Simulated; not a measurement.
```yaml
crystal:
  periodic: [false, false, false]
  atoms:
    - {symbol: Cu, position_ang: [-0.006006, 0.002063, 0.007307]}
    - {symbol: Br, position_ang: [-1.248113, 1.245287, -1.348928]}
    - {symbol: Br, position_ang: [1.254110, -1.247340, 1.341621]}
basis:
  gaussian: {orbitals: def2-TZVP, initial_orbitals: start.molden}
magnetization: {spin_polarized: true, initial_magnetization: 1}
hamiltonian: {xc: pbe}
correlation: {method: rpa, frozen_orbitals: {Br: 9, Cu: 9}}
scf: {omitted_lower_state_checks: [starts]}
```

The file start.molden holds the orbitals of an earlier run on this structure, at another level or in another basis.

```sh
$ dft run in.yaml --threads 4 --pin off --events-out ev --progress --plain --max-ram 3916MiB
```

Shortened log:

```
Functional definition: PBE
1121 factors; integrals over basis functions are off by at most 8.4e-4 eV
mean field evaluation 1: about -184708.0767 eV, gradient 9.5e0 eV
mean field evaluation 2: about -184708.2664 eV, gradient 3.7e-1 eV
mean field evaluation 4: about -184708.2644 eV, gradient 1.7e-2 eV
mean field evaluation 8: about -184708.2644 eV, gradient 1.6e-6 eV
mean field evaluation 16: about -184708.2644 eV, gradient 1.2e-9 eV
mean field -184708.26443438 eV, -6787.9035182051 hartree, gradient 3.9e-10 eV, S^2 0.751605; 0 other end points of the search recorded, 0 dependent functions left out
27 core orbitals not correlated: weight in the atoms' cores, before any rotation towards them, 1.000 or more for the frozen orbitals, at most 0.000 for the correlated occupied ones
reference -184594.93552873 eV, -6783.7387577396 hartree; 23, 22 occupied and 91, 92 virtual orbitals, 1121 factors
Error: the energy between an occupied orbital and the lowest state that it is excited into in its spin channel is -0.0122 eV and must be positive: a state without a gap has no random-phase energy
```

Problem. Can the result of this run be used?

Solution. No. The run stopped with an error. The reference has no gap: an occupied orbital lies above an empty one, and the correlation energy can't be formed.

The calculation behind this (3 atoms in its input) lasted 13 s of wall time on 4 threads of Arm Neoverse V2. The host was shared, so the time is rough. The program was a development build.
